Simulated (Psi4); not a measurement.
Input for Psi4:
```
memory 2 GB

molecule {
0 2
C     0.05090308    0.60657921    0.04088531
N     0.00214245   -0.78641762    0.06273665
H    -0.95624751    1.05804230    0.01396982
H    -0.49330169   -1.14841740   -0.75166274
H     0.58554129    0.96413175    0.92219723
H     0.54359232    0.99169139   -0.86897269
}

set {
  basis def2-tzvp
  reference uhf
  freeze_core true
}

energy('ccsd(t)')
print_variables()
```

Task: Give the MP2 correlation energy at the level CCSD(T)/def2-TZVP run with Psi4 1.11.

Result: -0.3428 Eh

Task: Predict the SCF-reference <S^2> from CCSD(T)/def2-TZVP.

Result: 0.762

Task: Give the total energy at the level CCSD(T)/def2-TZVP.

Result: -95.017099 Ha

Task: Estimate the coupled-cluster correlation energy (without the perturbative part) that CCSD(T)/def2-TZVP returns for this input.

Result: -0.3741 Eh

Task: Estimate the number of basis functions that CCSD(T)/def2-TZVP returns for this input.

Result: 86

These values belong to the state on which the SCF converged, which isn't shown to be the lowest.

Task: Roughly what does it cost on one core?

Result: about 70 core-seconds (a rough figure).
